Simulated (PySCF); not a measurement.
Input and output of a geometry optimisation on `C[b-]1ccccc1C`.

Method: PBE0-D3(BJ)/def2-SVP geometry optimisation, gas phase in PySCF.

Input of the driver that calls PySCF (job settings, then Cartesian coordinates in Å, the GFN2-xTB start):

```
{"job": {"xc": "PBE0", "basis": "def2-SVP", "d3": "d3bj", "grid": 1, "kind": "geom"}, "charge": -1, "multiplicity": 1}
C     -1.1010    -2.0152    -0.1541
B     -0.0217    -0.8111    -0.0587
C      1.4584    -1.0510    -0.0551
C      2.3385     0.0108     0.0318
C      1.8911     1.3222     0.1187
C      0.5306     1.6140     0.1219
C     -0.4424     0.6367     0.0399
C     -1.8893     1.0819     0.0448
H     -1.8143    -1.8630    -0.9687
H     -0.6341    -2.9896    -0.3189
H     -1.6928    -2.0996     0.7621
H      1.9116    -2.0463    -0.1207
H      3.4196    -0.1609     0.0353
H      2.6133     2.1351     0.1869
H      0.2423     2.6683     0.1943
H     -2.3732     0.8543    -0.9108
H     -1.9885     2.1587     0.2188
H     -2.4570     0.5612     0.8209
```

Output:

```
step   0  E = -297.09060376  max force = 0.015329
step   1  E = -297.09271008  max force = 0.002000
step   2  E = -297.09272635  max force = 0.001184
step   3  E = -297.09273441  max force = 0.001132
step   4  E = -297.09274536  max force = 0.000495
step   5  E = -297.09275152  max force = 0.000757
step   6  E = -297.09276245  max force = 0.000332
optimisation converged
```

Energies are in Eh and forces in Eh/bohr. The run used 162 basis functions and 45 SCF iterations in all.

Hardware: x86-64 server, one thread, no GPU, shared host. Cost: 72 s wall.

**Question.** How much energy does the optimisation gain, and how much of it in the first step?

**Answer.** 1.4 kcal/mol (59 meV) from step 0 to step 6; the first step changes the energy by -1.3 kcal/mol. The largest force component goes from 0.0153 to 0.00033 Eh/bohr.

Final geometry (Å):

```
atom  x, y, z in Å
C1    -1.161   -2.063   -0.154
B2    -0.063   -0.885   -0.055
C3     1.429   -1.135   -0.064
C4     2.325   -0.066    0.027
C5     1.887    1.260    0.130
C6     0.514    1.556    0.145
C7    -0.480    0.581    0.060
C8    -1.924    1.013    0.085
H9    -1.860   -1.910   -0.999
H10   -0.710   -3.065   -0.281
H11   -1.799   -2.108    0.751
H12    1.870   -2.143   -0.142
H13    3.411   -0.248    0.020
H14    2.618    2.075    0.201
H15    0.220    2.616    0.230
H16   -2.459    0.744   -0.848
H17   -2.038    2.106    0.220
H18   -2.494    0.523    0.898
```

Point group near Cs, missed by 0.13 Å. No frequency check. After the best overlay, start and end differ by 0.04 Å (root mean square over atoms).

Bond lengths before and after (atoms numbered from 1 in input order):

| bond | start (Å) | end (Å) | change (Å) |
| --- | --- | --- | --- |
| C1–B2 | 1.620 | 1.613 | -0.007 |
| B2–C3 | 1.499 | 1.513 | +0.014 |
| B2–C7 | 1.511 | 1.529 | +0.018 |
| C3–C4 | 1.382 | 1.398 | +0.016 |
| C4–C5 | 1.388 | 1.400 | +0.012 |
| C5–C6 | 1.391 | 1.404 | +0.013 |
| C6–C7 | 1.382 | 1.395 | +0.013 |
| C7–C8 | 1.514 | 1.508 | -0.006 |
| C1–H9 | 1.093 | 1.108 | +0.015 |
| C1–H10 | 1.093 | 1.105 | +0.012 |
| C1–H11 | 1.094 | 1.108 | +0.014 |
| C3–H12 | 1.096 | 1.102 | +0.006 |
| C4–H13 | 1.095 | 1.102 | +0.007 |
| C5–H14 | 1.090 | 1.096 | +0.006 |
| C6–H15 | 1.095 | 1.104 | +0.009 |
| C8–H16 | 1.095 | 1.108 | +0.013 |
| C8–H17 | 1.095 | 1.107 | +0.012 |
| C8–H18 | 1.093 | 1.108 | +0.015 |
